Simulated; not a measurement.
Reactions of C$_{3}$H$_{9}$NSi, SMILES `C[Si]N(C)C`.

Program: an electronic-structure code. Geometries: PBE0-D4/def2-TZVP. ΔE: electronic, gas phase. CBS: MP2 limit from def2 TZ/QZ plus the TZ coupled-cluster correction, frozen cores. This one scheme is used for every species. DFT in def2-TZVPP. Elements past krypton have def2 core potentials. For Br, In, Sn outer-core shells are correlated without core-valence functions, which leaves a few kJ/mol of doubt a bond. Scalar relativity is left out up to krypton. One conformer a species, not always the lowest.

```json
{"reaction": "`C[Si]N(C)C` + `[NH2][Sn][F]` → `C[Si]N` + `C[N](C)[Sn][F]`", "r2SCAN-D4 (kJ/mol)": "-4", "PBE-D4 (kJ/mol)": "-5", "CCSD(T)/CBS(def2) (kJ/mol)": "-5"}
{"reaction": "`C[Si]N(C)C` → `C[SiH]` + `C=NC`", "r2SCAN-D4 (kJ/mol)": "253", "PBE-D4 (kJ/mol)": "247", "CCSD(T)/CBS(def2) (kJ/mol)": "243"}
{"reaction": "`C[Si]N(C)C` + `[OH][In]([SH])[Cl]` → `C[Si]S` + `C[N](C)[In]([OH])[Cl]`", "r2SCAN-D4 (kJ/mol)": "89", "PBE-D4 (kJ/mol)": "85", "CCSD(T)/CBS(def2) (kJ/mol)": "83"}
{"reaction": "`C[Si]N(C)C` + HBr → `C[Si]Br` + `CNC`", "r2SCAN-D4 (kJ/mol)": "-15", "PBE-D4 (kJ/mol)": "-16", "CCSD(T)/CBS(def2) (kJ/mol)": "-14"}
{"reaction": "`C[Si]N(C)C` + CH₃SH → `C[Si]SC` + `CNC`", "r2SCAN-D4 (kJ/mol)": "-6", "PBE-D4 (kJ/mol)": "-10", "CCSD(T)/CBS(def2) (kJ/mol)": "0"}
{"reaction": "`C[Si]N(C)C` + `CC(O)(O)F` → `COC(C)(O)F` + `CN(C)[SiH]`", "r2SCAN-D4 (kJ/mol)": "91", "PBE-D4 (kJ/mol)": "90", "CCSD(T)/CBS(def2) (kJ/mol)": "90"}
{"reaction": "`C[Si]N(C)C` → `C=NC[SiH2]C`", "r2SCAN-D4 (kJ/mol)": "6", "PBE-D4 (kJ/mol)": "17", "CCSD(T)/CBS(def2) (kJ/mol)": "14"}
{"reaction": "`C[Si]N(C)C` → `C=C([SiH3])NC`", "r2SCAN-D4 (kJ/mol)": "47", "PBE-D4 (kJ/mol)": "55", "CCSD(T)/CBS(def2) (kJ/mol)": "58"}
```

Largest T1 diagnostic: 0.017, for `C[N](C)[Sn][F]`.

Wall times of runs on species here (2 to 14 atoms): PBE0-D4/def2-TZVPP single point (19 runs), 0.35 to 4 s each on 2 to 4 threads, plus one NVIDIA H100 GPU for 2 of the runs; PBE0-D4/def2-TZVP vibrational analysis (13 runs), 3.5 s to 3.2 min each on 2 to 4 threads. They ran on various AMD EPYC, Arm Neoverse and Intel Xeon processors (where recorded). Some hosts and some GPUs were shared with other jobs. The program was a development build.
